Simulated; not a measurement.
Results of a calculation; reference values are marked as such.
Species: Ds. Configuration: [Rn] 5f14 6d9 7s1 (a chosen configuration; the ground configuration is not known).

Level of theory: scalar-relativistic Kohn-Sham, OLYP, spin-polarised, spherical densities, point nucleus; open shells are filled with parallel spins first (spin-orbit coupling, left out, can overturn this in heavy ions) (a radial shooting solver on a logarithmic mesh with Libxc functionals).

Energy parts (hartree):
| part | energy |
|---|---|
| total | -44814.8653 |
| kinetic | 59357.7211 |
| electron-nucleus | -119543.7059 |
| Hartree | 16045.8421 |
| exchange-correlation | -674.7226 |

Orbitals (lengths in bohr, moments of r in powers of bohr):
orbital  occ.  eigenvalue (hartree)      <r>   <1/r>
1s up       1             -6769.597  0.01007   182.8
1s down     1             -6769.596  0.01007   182.8
2s up       1             -1366.521  0.04236   42.98
2s down     1             -1366.520  0.04236   42.98
2p up       3             -1032.395  0.04256   30.60
2p down     3             -1032.394  0.04256   30.60
3s up       1             -364.0312   0.1106   15.30
3s down     1             -364.0305   0.1106   15.30
3p up       3             -274.8367   0.1202   11.96
3p down     3             -274.8359   0.1202   11.96
3d up       5             -220.1708   0.1107   10.80
3d down     5             -220.1697   0.1107   10.80
4s up       1             -102.6848   0.2361   6.676
4s down     1             -102.6836   0.2361   6.676
4p up       3             -73.87484   0.2647   5.424
4p down     3             -73.87355   0.2647   5.424
4d up       5             -53.06020   0.2732   4.860
4d down     5             -53.05871   0.2732   4.860
4f up       7             -33.42634   0.2599   4.506
4f down     7             -33.42492   0.2599   4.506
5s up       1             -25.96079   0.4678   3.147
5s down     1             -25.95802   0.4678   3.147
5p up       3             -16.44679   0.5416   2.569
5p down     3             -16.44423   0.5416   2.569
5d up       5              -8.93990   0.6132   2.188
5d down     5              -8.93719   0.6132   2.188
6s up       1              -4.40007   0.9699   1.407
6s down     1              -4.39181   0.9688   1.408
5f up       7              -2.05788   0.7511   1.732
5f down     7              -2.05328   0.7502   1.733
6p up       3              -1.94345    1.230   1.066
6p down     3              -1.92572    1.226   1.070
7s up       1              -0.30616    2.604  0.4884
7s down     0              -0.26270    2.683  0.4775
6d up       5              -0.21941    1.929  0.6761
6d down     4              -0.18235    1.936  0.6795

The highest occupied level is 6d down at -4.962 eV. The configuration is held as typed, so some empty levels lie below it. The density falls to 0.001 e/bohr^3 at r = 4.41 bohr. Spin moment in Bohr magnetons: 2.

Time and hardware: the run behind this took 0.63 s of wall time on one thread (processor not recorded).
